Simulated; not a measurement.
Species: Ra V. Configuration: [Hg] 6p4.

All-electron calculation, scalar-relativistic Kohn-Sham, r2SCAN, spin-polarised, spherical densities, finite nucleus; open shells are filled with parallel spins first (spin-orbit coupling, left out, can overturn this in heavy ions); meta-GGA in the generalised Kohn-Sham scheme; Fermi nuclear charge, rms radius 5.7211 fm. Program: a radial shooting solver on a logarithmic mesh with Libxc functionals.

Energy parts (eV):
part                       energy
total                  -679264.95
kinetic                 784516.58
electron-nucleus      -1704547.40
Hartree                 252618.83
exchange-correlation    -11852.95

Orbitals (lengths in bohr, moments of r in powers of bohr; <r^-3> diverges for s and p1/2; r(90%) holds 90 % of the orbital's charge):
\begin{tabular}{lrrrrrr}
orbital & occ. & eigenvalue (eV) & r(90%) & <r^-3> & <r> & <r^2> \\ \hline
1s up & 1 & -104280.0 & 0.0269 & - & 0.01457 & 0.0002964 \\
1s down & 1 & -104279.9 & 0.0269 & - & 0.01457 & 0.0002964 \\
2s up & 1 & -19230.21 & 0.0954 & - & 0.06119 & 0.004452 \\
2s down & 1 & -19230.19 & 0.0954 & - & 0.06119 & 0.004452 \\
2p up & 3 & -16213.42 & 0.0922 & 39430 & 0.05640 & 0.003897 \\
2p down & 3 & -16213.35 & 0.0922 & 39430 & 0.05640 & 0.003897 \\
3s up & 1 & -4812.380 & 0.232 & - & 0.1577 & 0.02849 \\
3s down & 1 & -4812.343 & 0.232 & - & 0.1577 & 0.02849 \\
3p up & 3 & -3961.535 & 0.241 & 9420 & 0.1610 & 0.03010 \\
3p down & 3 & -3961.485 & 0.241 & 9420 & 0.1610 & 0.03010 \\
3d up & 5 & -3169.042 & 0.226 & 1084 & 0.1463 & 0.02503 \\
3d down & 5 & -3168.988 & 0.226 & 1084 & 0.1463 & 0.02503 \\
4s up & 1 & -1217.275 & 0.492 & - & 0.3438 & 0.1333 \\
4s down & 1 & -1217.173 & 0.492 & - & 0.3438 & 0.1333 \\
4p up & 3 & -937.7737 & 0.532 & 2411 & 0.3683 & 0.1540 \\
4p down & 3 & -937.6731 & 0.532 & 2411 & 0.3683 & 0.1540 \\
4d up & 5 & -637.2107 & 0.569 & 250.5 & 0.3840 & 0.1698 \\
4d down & 5 & -637.0956 & 0.569 & 250.6 & 0.3840 & 0.1698 \\
4f up & 7 & -312.9331 & 0.605 & 54.24 & 0.3878 & 0.1772 \\
4f down & 7 & -312.8058 & 0.605 & 54.26 & 0.3877 & 0.1772 \\
5s up & 1 & -283.7375 & 1.04 & - & 0.7332 & 0.6007 \\
5s down & 1 & -283.4540 & 1.04 & - & 0.7336 & 0.6014 \\
5p up & 3 & -200.2915 & 1.18 & 523.6 & 0.8255 & 0.7651 \\
5p down & 3 & -200.1008 & 1.18 & 522.6 & 0.8255 & 0.7647 \\
5d up & 5 & -107.7503 & 1.46 & 42.54 & 0.9926 & 1.122 \\
5d down & 5 & -107.4301 & 1.44 & 42.78 & 0.9881 & 1.110 \\
6s up & 1 & -71.6938 & 2.31 & - & 1.636 & 2.978 \\
6s down & 1 & -69.5017 & 2.30 & - & 1.623 & 2.938 \\
6p up & 3 & -51.2751 & 2.74 & 90.48 & 1.931 & 4.150 \\
6p down & 1 & -48.8162 & 2.75 & 91.21 & 1.936 & 4.182 \\
\end{tabular}

The highest occupied level is 6p down at -48.816 eV. For comparison, the ionisation energy in NIST's Atomic Spectra Database is 53 eV (theoretical). In exact Kohn-Sham theory the highest level is minus the ionisation energy, but local and semilocal functionals leave it too shallow, through self-interaction and a potential that decays too fast; potentials with the right tail come closer. The electron density at the nucleus is 4.846e+06 e/bohr^3 (large components only).

Run time: the run behind this needed 0.36 s of wall time on one thread (processor not recorded).
